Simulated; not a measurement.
All-electron atom: the bohrium ion Bh3+ in [Rn] 5f14 6d4.

Method: scalar-relativistic Kohn-Sham, SOGGA, spin-polarised, spherical densities, finite nucleus; open shells are filled with parallel spins first (spin-orbit coupling, left out, can overturn this in heavy ions); Fermi nuclear charge, rms radius 5.97 fm (estimated from 0.836 A^(1/3) + 0.57 fm); computed with a radial shooting solver on a logarithmic mesh with Libxc functionals.

Energy parts (Ry):
| part | energy |
|---|---|
| total | -82935.5273 |
| kinetic | 105759.7820 |
| electron-nucleus | -217248.7869 |
| Hartree | 29782.3041 |
| exchange-correlation | -1228.8265 |

Orbitals (lengths in bohr, moments of r in powers of bohr; r(max) is where P^2 peaks):
| orbital | occ. | eigenvalue (Ry) | r(max) | <r^2> |
|---|---|---|---|---|
| 1s up | 1 | -12483.00 | 0.005942 | 0.0001650 |
| 1s down | 1 | -12483.00 | 0.005942 | 0.0001650 |
| 2s up | 1 | -2486.826 | 0.03749 | 0.002414 |
| 2s down | 1 | -2486.818 | 0.03749 | 0.002414 |
| 2p up | 3 | -1928.318 | 0.03390 | 0.002397 |
| 2p down | 3 | -1928.310 | 0.03390 | 0.002397 |
| 3s up | 1 | -658.9553 | 0.1077 | 0.01560 |
| 3s down | 1 | -658.9525 | 0.1077 | 0.01560 |
| 3p up | 3 | -508.8177 | 0.1147 | 0.01808 |
| 3p down | 3 | -508.8149 | 0.1147 | 0.01808 |
| 3d up | 5 | -408.4071 | 0.09467 | 0.01533 |
| 3d down | 5 | -408.4018 | 0.09467 | 0.01533 |
| 4s up | 1 | -184.3263 | 0.2386 | 0.06999 |
| 4s down | 1 | -184.3200 | 0.2386 | 0.06999 |
| 4p up | 3 | -135.6310 | 0.2633 | 0.08634 |
| 4p down | 3 | -135.6252 | 0.2633 | 0.08634 |
| 4d up | 5 | -97.38086 | 0.2658 | 0.09310 |
| 4d down | 5 | -97.37390 | 0.2658 | 0.09310 |
| 4f up | 7 | -60.49725 | 0.2250 | 0.08548 |
| 4f down | 7 | -60.49075 | 0.2250 | 0.08548 |
| 5s up | 1 | -46.78004 | 0.4789 | 0.2756 |
| 5s down | 1 | -46.76505 | 0.4789 | 0.2756 |
| 5p up | 3 | -30.79990 | 0.5430 | 0.3641 |
| 5p down | 3 | -30.78693 | 0.5430 | 0.3641 |
| 5d up | 5 | -17.21326 | 0.6002 | 0.4778 |
| 5d down | 5 | -17.20004 | 0.6003 | 0.4772 |
| 5f up | 7 | -4.77780 | 0.6862 | 0.8169 |
| 5f down | 7 | -4.73993 | 0.6856 | 0.8009 |
| 6s up | 1 | -9.30376 | 0.9760 | 1.239 |
| 6s down | 1 | -9.22600 | 0.9732 | 1.223 |
| 6p up | 3 | -5.36681 | 1.190 | 1.966 |
| 6p down | 3 | -5.21262 | 1.182 | 1.924 |
| 6d up | 4 | -2.34939 | 1.605 | 4.060 |
| 6d down | 0 | -2.12421 | 1.582 | 4.082 |

The highest occupied level is 6d up at -31.965 eV. The density falls to 0.001 e/bohr^3 at r = 3.62 bohr.

Run time: the run behind this took 0.35 s (wall time) on one thread (processor not recorded).
